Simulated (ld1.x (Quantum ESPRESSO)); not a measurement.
thulium (Tm): TM pseudisation with PBE, fully relativistic reference atom.

ld1.x (Quantum ESPRESSO) 7.5 input, shortened:

```
&input
   title='Tm', zed=69., rel=2, dft='PBE', iswitch=3,
   config='[Xe] 4f12.5 5d0.5 6s2 6p0', rel_dist='average'
 /
 &inputp
   pseudotype=2, tm=.true., lloc=0,
   nlcc=.true.
 /
4
5P  2  1   6.00   0.00  1.80  1.80  0.0
5D  3  2   0.50   0.00  2.55  2.55  0.0
4F  4  3  12.50   0.00  1.10  1.10  0.0
5S  1  0   2.00   0.00  1.25  1.25  0.0
 &test
   configts(1)='4f12.5 5s2 5p6 5d0.5 6s2 6p0'
 /
```

Open shells are filled in proportion to 2j + 1 (rel_dist='average').

Occupied shells without a wave of their own: 6s. They enter only through the test configuration that unscreens the potential, and ld1.x also counts them in the model core charge.

All-electron outer shells of the reference configuration (PBE, scalar-relativistic, ld1.x):

| shell | level (eV) | outermost node (bohr) | outermost maximum (bohr) |
| --- | --- | --- | --- |
| 4p | -330.02 | 0.26 | 0.49 |
| 4d | -175.22 | 0.24 | 0.50 |
| 5s | -55.59 | 0.59 | 1.08 |
| 5p | -28.73 | 0.63 | 1.24 |
| 4f | -6.28 | – | 0.49 |
| 6s | -4.24 | 1.48 | 3.25 |
| 5d | -1.41 | 0.71 | 1.97 |
| 6p | -1.27 | 1.81 | 4.50 |

Question: Is a potential produced?

Answer: No. ld1.x (Quantum ESPRESSO) 7.5 stopped with "run_pseudo: Errors in PS-KS equation": the pseudo-atom solver did not find the valence states with the expected number of nodes, which is the usual sign of a ghost state.

Cost: the run behind this lasted 0.86 s of wall time on one thread (processor not recorded).
